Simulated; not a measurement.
Saddle point of C$_{2}$H$_{8}$BN, singlet (C₂H₈BN ([CH3][CH2][BH][NH2]) → BNH₂ ([BH][NH]) + C₂H₆ (CC); bonds formed: C2–H5; bonds broken: B1–C2, N4–H5), PBE0-D4/def2-TZVP structure:

B1  (-0.587, 0.699, 0.877)
C2  (0.737, -0.082, -0.062)
C3  (0.159, -1.328, -0.712)
N4  (-0.786, 1.926, 0.378)
H5  (0.150, 1.076, -0.233)
H6  (-0.989, -0.082, 1.691)
H7  (1.370, -0.284, 0.805)
H8  (1.417, 0.430, -0.766)
H9  (0.947, -2.008, -1.042)
H10  (-0.482, -1.872, -0.017)
H11  (-0.446, -1.065, -1.582)
H12  (-1.491, 2.589, 0.662)
(Å)

Energies are electronic, without zero-point energy. Barriers and step energies count from the start structure reached by relaxing down the imaginary mode; all methods use the PBE0-D4 structures, on which another method's saddle can fall below an end. Basis: def2-TZVPP, with def2-QZVPP for the basis limit; cores frozen in the correlated methods. B3LYP uses VWN-RPA correlation. Extrapolation: Hartree–Fock as exp(−7.88 √X), correlation as X^−2.97.

```
      method  barrier (eV)  step energy (eV)
       SPW92         2.979             1.711
      PBE-D4         3.130             1.404
     BLYP-D4         3.281             1.176
   r2SCAN-D4         3.308             1.442
      B97M-V         3.466             1.404
     PBE0-D4         3.367             1.533
    B3LYP-D4         3.462             1.304
  r2SCAN0-D4         3.464             1.536
    BHLYP-D4         3.744             1.439
CAM-B3LYP-D4             ?             1.376
     wB97X-V         3.525             1.458
     wB97M-V         3.455             1.386
      B2PLYP             ?             1.270
    PBE-QIDH         3.489             1.528
  RPA on PBE         3.472             1.275
          HF             ?             1.336
         MP2         3.395             1.315
        CCSD         3.628             1.356
     CCSD(T)         3.493             1.327
```

(1) Fill in the withheld barriers. (An estimate is asked for; the value comes from the calculation.)

The T1 diagnostic stays at or below 0.013.

Results:

(1) By the calculation: CAM-B3LYP-D4 3.538; B2PLYP 3.475; HF 4.198 eV. Each is the energy of the saddle less that of the start structure, by the same method.

For comparison, the barrier by CCSD(T) at an estimated basis limit (MP2 extrapolated from triple and quadruple zeta, plus CCSD(T) − MP2 in triple zeta) is 3.472 eV.

Labels in which every atom is bracketed show which atoms are joined, not bond orders.

For scale, one of the runs: CCSD(T)/def2-TZVPP, 236 basis functions, launched by `dft run in.yaml --threads 4 --pin off --events-out ev --progress --plain --max-ram 9574MiB`. Time: 110 s of wall clock on 4 CPU threads of an Intel Xeon; the host was shared. Peak host memory: 4.5 GiB.
